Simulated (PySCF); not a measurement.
# Exercise with solution: chemical shift, span and skew from a shielding tensor

Al(F)(Cl)2(OH2) (AlCl2FH2O), SMILES O.[F][Al]([Cl])[Cl] (of its parts, which are bonded in the computed structure), neutral, multiplicity 1. Atoms are numbered in the order given.

```xyz
7

Al     0.2571    -0.0860    -0.0809
F      1.7296    -0.8687    -0.2431
Cl    -0.1477     0.7975     1.8064
Cl    -0.5505     0.8054    -1.8033
O     -0.7270    -1.7563     0.2350
H     -1.1144    -1.7580     1.1278
H     -0.1085    -2.5056     0.1790
```

Geometry optimised at B3LYP-D3(BJ)/def2-SVP. The structure was generated by enumeration; whether it is a known compound was not checked.

GIAO shieldings from PBE/pcSseg-1 run with PySCF, non-relativistic, no solvent. The symmetric part of the tensor of F2 has the principal values 272.0, 288.4, 406.0 ppm. The same nucleus in CFCl3 has σ = 133.6 ppm at this level (PySCF, at its B3LYP-D3(BJ)/def2-TZVP geometry). Without spin–orbit terms, shifts of atoms bonded to Cl or Br come out too high.

Task: Work out the isotropic shielding, the ¹⁹F shift against CFCl3, the span and the skew.

Result: 
σ(iso) = (σ11 + σ22 + σ33)/3 = 322.1 ppm. δ = σ(ref) − σ(iso) = 133.6 − (322.1) = -188.5 ppm.
Span Ω = σ33 − σ11 = 134.0 ppm. Skew κ = 3(σ(iso) − σ22)/Ω = 0.76. Tumbling in solution averages the tensor to δ; in a static solid the shielding alone would spread this spin-1/2 line over Ω.
